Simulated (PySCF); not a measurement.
A calculated (PBE0, PySCF 2.14, cc-pVDZ-X2C, scalar relativity by spin-free X2C-1e) atom or ion has these occupied shells.

```tsv
shell	electrons	orbital energy (eV)	rms radius, mean of both spins (bohr)
1s α	1	-138409.7	0.0136
1s β	1	-138409.7	0.0136
2s α	1	-26676.0	0.0552
2s β	1	-26675.9	0.0552
2p α	3	-21797.1	0.0531
2p β	3	-21797.1	0.0531
3s α	1	-6921.7	0.141
3s β	1	-6921.1	0.141
3p α	3	-5579.9	0.148
3p β	3	-5579.1	0.148
3d α	5	-4440.5	0.136
3d β	5	-4439.8	0.136
4s α	1	-1854.8	0.302
4s β	1	-1854.4	0.302
4p α	3	-1413.1	0.327
4p β	3	-1412.7	0.327
4d α	5	-982.47	0.343
4d β	5	-982.03	0.343
4f α	7	-558.48	0.334
4f β	7	-557.65	0.334
5s α	1	-435.36	0.613
5s β	1	-433.09	0.613
5p α	3	-292.94	0.691
5p β	3	-289.98	0.691
5d α	5	-146.34	0.808
5d β	5	-142.45	0.808
6s α	1	-68.744	1.35
6s β	1	-66.142	1.35
6p α	3	-33.556	1.68
6p β	3	-31.723	1.68
5f α	7	-15.155	1.21
5f β	3	-12.920	1.21
7s α	1	-6.955	3.81
7s β	1	-6.359	3.81
7p α	1	-2.854	5.41
```

Task: Name the element and its charge.

Result: Es (einsteinium, neutral), in [Rn] 5f10 7s2 7p1, one real determinant (an excited configuration).
